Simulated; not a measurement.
The numbers below are computed, except where a source is named.
Charge is removed step by step from the 6s down level of Cf3+, starting from [Xe] 4f14 5d10 5f9 6s(up 1, down 1) 6p6. Code: a radial shooting solver on a logarithmic mesh with Libxc functionals. Model: scalar-relativistic Kohn-Sham, PBE, spin-polarised, spherical densities, finite nucleus; open shells are filled with parallel spins first (spin-orbit coupling, left out, can overturn this in heavy ions); Fermi nuclear charge, rms radius 5.84 fm (estimated from 0.836 A^(1/3) + 0.57 fm).

| removed (e) | E - E(0) (eV) | eigenvalue (eV) | E minus straight line (eV) |
|---|---|---|---|
| 0 | 0.000 | -82.989 | 0.000 |
| 0.125 | 10.473 | -84.748 | -0.780 |
| 0.25 | 21.167 | -86.518 | -1.340 |
| 0.375 | 32.082 | -88.298 | -1.679 |
| 0.5 | 43.220 | -90.088 | -1.794 |
| 0.625 | 54.583 | -91.888 | -1.685 |
| 0.75 | 66.171 | -93.697 | -1.350 |
| 0.875 | 77.986 | -95.515 | -0.789 |
| 1 | 90.028 | -97.342 | 0.000 |

Removing the whole electron costs 90.028 eV by Delta-SCF, against 82.989 eV from minus the eigenvalue at the starting occupation. Slater's transition state (half an electron removed) gives 90.088 eV. Integrating minus the eigenvalue over the occupation (Janak's theorem) gives 90.114 eV. In this scalar-relativistic scheme the density is built from large components alone, so the theorem holds only approximately. The mean slope of the eigenvalue, de/dn, is 14.4 eV per electron.

Cost: 9 timed runs behind this took 0.32 to 0.33 s of wall time each (median 0.33 s), on one thread (processor not recorded).
